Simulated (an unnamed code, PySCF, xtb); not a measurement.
Energy difference R1 → P1 + P2, each structure at its B3LYP-D3(BJ)/def2-SVP stationary point, reached from a drawn start (curvature not checked).
R1: C4H12Si (SMILES C[Si](C)(C)C), charge 0, multiplicity 1.
P1: C3H8Si (SMILES C=[Si](C)C), charge 0, multiplicity 1.
P2: CH4 (SMILES C), charge 0, multiplicity 1.

```tsv
level	reaction energy (kcal/mol)	minus CCSD(T)/cc-pV(T+d)Z
GFN1-xTB	45.91	-5.69
HF/cc-pV(T+d)Z	51.49	-0.11
HF/cc-pV(Q+d)Z	51.01	-0.59
SVWN5/def2-TZVPP	55.05	3.45
PBE-D4/def2-TZVPP	49.73	-1.87
BLYP/def2-TZVPP	41.15	-10.45
BLYP-D3(BJ)/def2-TZVPP	45.49	-6.11
r2SCAN/def2-TZVPP	51.51	-0.09
r2SCAN-D4/def2-TZVPP	52.23	0.63
B3LYP/def2-TZVPP	46.06	-5.54
B3LYP-D3(BJ)/def2-TZVPP	49.66	-1.94
B3LYP-D4/def2-TZVPP	49.56	-2.04
PBE0-D4/def2-TZVPP	53.79	2.19
wB97X-V/def2-TZVPP	55.13	3.52
MP2/cc-pV(D+d)Z	52.22	0.62
MP2/cc-pV(T+d)Z	53.35	1.75
SCS-MP2/cc-pV(D+d)Z	50.78	-0.83
SCS-MP2/cc-pV(T+d)Z	51.73	0.13
CCSD/cc-pV(D+d)Z	50.70	-0.90
CCSD(T)/cc-pV(T+d)Z	51.60	0.00
```

 The comparison column counts from a level with limits of its own.

P less R. No zero-point or thermal terms.

Cores are frozen in the correlated methods.

The values were computed with the unnamed code (Gaussian basis) for Hartree–Fock, density functionals and correlated methods; PySCF for the D3/D4 terms; xtb for the GFN methods. All values are computed, each at the level named.

The unnamed code is a quantum-chemistry and plane-wave program.
